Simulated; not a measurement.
Reactions of `C#[C][Al]([CH3])[F]`.

Calculated with an electronic-structure code (gas phase, PBE0-D4/def2-TZVP geometries, no zero-point term in ΔE). CBS: MP2 limit from def2 TZ/QZ plus the TZ coupled-cluster correction, frozen cores. This one scheme is used for every species, atoms too. Functionals use def2-TZVPP. No spin–orbit coupling; open shells (•) take unrestricted orbitals. Spin–orbit coupling would lower the free atoms: a little for Al, C, F. One conformer a species, not always the lowest.

```csv
reaction,CCSD(T)/CBS(def2) (eV)
`C#[C][Al]([CH3])[F]` → Al• + 3 C• + F• + 4 H•,38.99
`C#[C][Al]([CH3])[F]` → `C#[C][AlH][F]` + `[CH2]` (triplet),?
`C#[C][Al]([CH3])[F]` + CH₃OH → `C[O][Al]([CH3])[F]` + `C#C`,-0.77
`C#[C][Al]([CH3])[F]` + CH₃NH₂ → `C[NH][Al]([CH3])[F]` + `C#C`,?
`C#[C][Al]([CH3])[F]` + H–F → `C#[C][Al]([F])[F]` + CH₄,-1.87
`C#[C][Al]([CH3])[F]` + `C#C` → `C#[C][Al]([CH3])[C]#C` + H–F,1.28
`C#[C][Al]([CH3])[F]` + `O[SiH2]N[SiH2]Cl` → `CO[SiH2]N[SiH2]Cl` + `C#[C][AlH][F]`,1.08
`C#[C][Al]([CH3])[F]` + `[SiH3]S` → `[CH3][Al]([F])[S][SiH3]` + `C#C`,-0.62
`C#[C][Al]([CH3])[F]` + NH₃ → `C#[C][Al]([NH2])[F]` + CH₄,-0.99
`C#[C][Al]([CH3])[F]` + H₂ → `C#[C][AlH][F]` + CH₄,?
```

(1) Fill in the missing values. (An estimate is asked.)

Largest T1 diagnostic: 0.018, for Al•.

## Answers

(1) The program gave: `C#[C][Al]([CH3])[F]` → `C#[C][AlH][F]` + `[CH2]` (triplet): +5.02 eV; `C#[C][Al]([CH3])[F]` + CH₃NH₂ → `C[NH][Al]([CH3])[F]` + `C#C`: -0.30 eV; `C#[C][Al]([CH3])[F]` + H₂ → `C#[C][AlH][F]` + CH₄: -0.19 eV.

Wall times of runs on species here (2 to 14 atoms): PBE0-D4/def2-TZVPP single point (19 runs), 0.05 to 3.3 s each on 2 to 4 threads, plus one NVIDIA H100 GPU for one of the runs; PBE0-D4/def2-TZVP vibrational analysis (16 runs), 0.15 s to 3 min each on 2 to 4 threads. They ran on various AMD EPYC, Arm Neoverse and Intel Xeon processors (where recorded). Some hosts and some GPUs were shared with other jobs. The program was a development build.
